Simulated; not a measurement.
Reactions of BClH₂Te (`ClB[TeH]`).

Program: an electronic-structure code. Geometries: PBE0-D4/def2-TZVP. ΔE: electronic, gas phase. CBS: MP2 limit from def2 TZ/QZ plus the TZ coupled-cluster correction, frozen cores. This one scheme is used for every species. DFT in def2-TZVPP. Elements past krypton have def2 core potentials. For As, Te outer-core shells are correlated without core-valence functions, which leaves a few kJ/mol of doubt a bond. Scalar relativity is left out up to krypton. One conformer a species, not always the lowest.

```
                                            reaction  RPA@PBE/def2-TZVPP (kJ/mol)  PBE-D4 (kJ/mol)  ωB97M-V (kJ/mol)  CCSD(T)/CBS(def2) (kJ/mol)
            `ClB[TeH]` + `N=C=O` → `O=C=NBCl` + H₂Te                          -43              -41               -53                         -42
`ClB[TeH]` + `[CH3][ZnH]` → `[CH3][Zn][TeH]` + `BCl`                          -51              -50               -66                         -69
      `ClB[TeH]` + `N[AsH2]` → `N[AsH][TeH]` + `BCl`                            7               -4                -4                          -2
       `ClB[TeH]` + `CC(F)S` → `FC(S)[TeH]` + `CBCl`                           78               72                70                          74
```

Largest T1 diagnostic: 0.018, for `N=C=O`.

Wall times of runs on species here (3 to 9 atoms): PBE-D4/def2-TZVPP single point (12 runs), 0.3 to 7 s each; PBE0-D4/def2-TZVP vibrational analysis (12 runs), 1.5 s to 4.3 min each. They ran on 2 to 4 threads of various Arm Neoverse and Intel Xeon processors (where recorded). Some hosts were shared, so the times are rough. The program was a development build.
